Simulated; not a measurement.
A set of 12 reactions (redistribution), with CCSD(T)/CBS values in kJ/mol:

| reaction | ΔE |
| --- | --- |
| `OB(F)[SiH3]` + `C[CH2][Sn][Br]` → `FB([SiH3])Br` + `C[CH2][Sn][OH]` | 145.6 |
| `[BH2][GaH][OH]` + `C=[CH][GeH3]` → `[OH][GaH][GeH3]` + `BC=C` | -93.1 |
| `FCN[SiH2][SiH3]` + `C[NH][SnH2][F]` → `C[NH][SnH2][SiH3]` + `FCN[SiH2]F` | -110.1 |
| `SB(S)Br` + `C[O][SnH2][NH2]` → `NB(S)S` + `C[O][SnH2][Br]` | -134.3 |
| `[CH3][GeH]([F])[N]=C=O` + `[Cl][Al]([Cl])[SeH]` → `[CH3][GeH]([F])[SeH]` + `O=C=[N][Al]([Cl])[Cl]` | -23.2 |
| `[OH][GeH2][SiH2]S` + `CO[SiH3]` → `CO[SiH2]S` + `[OH][GeH2][SiH3]` | -4.0 |
| `C=C[SiH3]` + `F[SiH](F)N[SiH](Cl)Cl` → `C=C[SiH2]N[SiH](Cl)Cl` + `F[SiH2]F` | 18.3 |
| `C[O][In]([CH3])[O]C` + `[F][GeH]([F])[Cl]` → `C[O][In]([CH3])[Cl]` + `C[O][GeH]([F])[F]` | -81.3 |
| `CB(N)[SiH3]` + `C[NH][AlH][Cl]` → `[SiH3][NH][AlH][Cl]` + `CB(C)N` | -153.9 |
| `OB(F)[SiH3]` + `OBOCF` → `OB([SiH3])OCF` + `OBF` | 4.2 |
| `C#[C][Hf]([F])([F])[F]` + `ClB(Cl)[SeH]` → `[F][Hf]([F])([F])[SeH]` + `C#CB(Cl)Cl` | -43.0 |
| `C[SiH2][BH][ZnH]` + `C[NH][SnH3]` → `C[SiH2][NH][SnH3]` + `C[BH][ZnH]` | -163.3 |

Isolated molecules relaxed with PBE0-D4/def2-TZVP; ΔE leaves out vibrations. CCSD(T)/CBS adds triple-zeta CCSD(T) − MP2 to the extrapolated MP2 energy (def2 sets, frozen cores). This one scheme is used for every species. DFT in def2-TZVPP. B3LYP here is the variant with VWN-RPA as its local correlation; programs differ in this. Elements past krypton have def2 core potentials. For Br, Ga, Ge, Hf, In, Se, Sn outer-core shells are correlated without core-valence functions, which leaves a few kJ/mol of doubt a bond. Scalar relativity is left out up to krypton. One conformer a species, not always the lowest.

Q: Give the mean, mean absolute and largest difference (level minus CCSD(T)/CBS, kJ/mol) for: PBE0-D4, B3LYP-D4, ωB97X-V, PBE, r2SCAN, PBE0, HF/def2-TZVPP, SCS-MP2/def2-TZVPP, CCSD/def2-TZVPP, MP2/def2-QZVPP, SCS-MP2/def2-QZVPP, HF/CBS(def2), MP2/CBS(def2), CCSD/CBS(def2). (Estimate.)

A: the program gave:
```csv
level,mean,mean absolute,largest
PBE0-D4,1.5,5.5,13.2
B3LYP-D4,-0.7,4.9,-10.3
ωB97X-V,1.2,3.1,10.0
PBE,4.1,8.5,22.6
r2SCAN,-0.5,4.4,-9.1
PBE0,1.8,6.6,13.6
HF/def2-TZVPP,-3.5,10.5,30.2
SCS-MP2/def2-TZVPP,-0.7,2.4,5.8
CCSD/def2-TZVPP,0.0,1.8,-4.7
MP2/def2-QZVPP,-2.4,3.7,-10.9
SCS-MP2/def2-QZVPP,-1.2,2.1,-6.5
HF/CBS(def2),-4.0,11.0,29.5
MP2/CBS(def2),-2.5,3.6,-11.7
CCSD/CBS(def2),-0.6,2.0,5.1
```

The largest T1 diagnostic in the set is 0.016, for `C#[C][Hf]([F])([F])[F]` (customary mark 0.02).

CCSD(T)/CBS is a level of theory with its own doubt, and the functionals carry their triple-zeta basis error, so these figures describe this set and don't rank the functionals.

Wall-clock times of runs on species here (5 to 15 atoms): PBE0-D4/def2-TZVPP single point (47 runs), 0.6 to 8.5 s each on 2 to 4 threads, plus one NVIDIA H100 GPU for 3 of the runs; wB97X-V/def2-TZVPP single point (47 runs), 1.4 to 18 s each on 2 to 4 threads, plus one NVIDIA H100 GPU for 3 of the runs; PBE0-D4/def2-TZVP relaxation (47 runs), 2.6 s to 2.7 min each on 2 to 4 threads, plus one NVIDIA H100 GPU for 5 of the runs; PBE0-D4/def2-TZVP vibrational analysis (37 runs), 4.1 s to 5.5 min each on 2 to 4 threads, plus one NVIDIA H100 GPU for 3 of the runs. They ran on various AMD EPYC, Arm Neoverse and Intel Xeon processors (where recorded). Some hosts and some GPUs were shared with other jobs. The program was a development build.
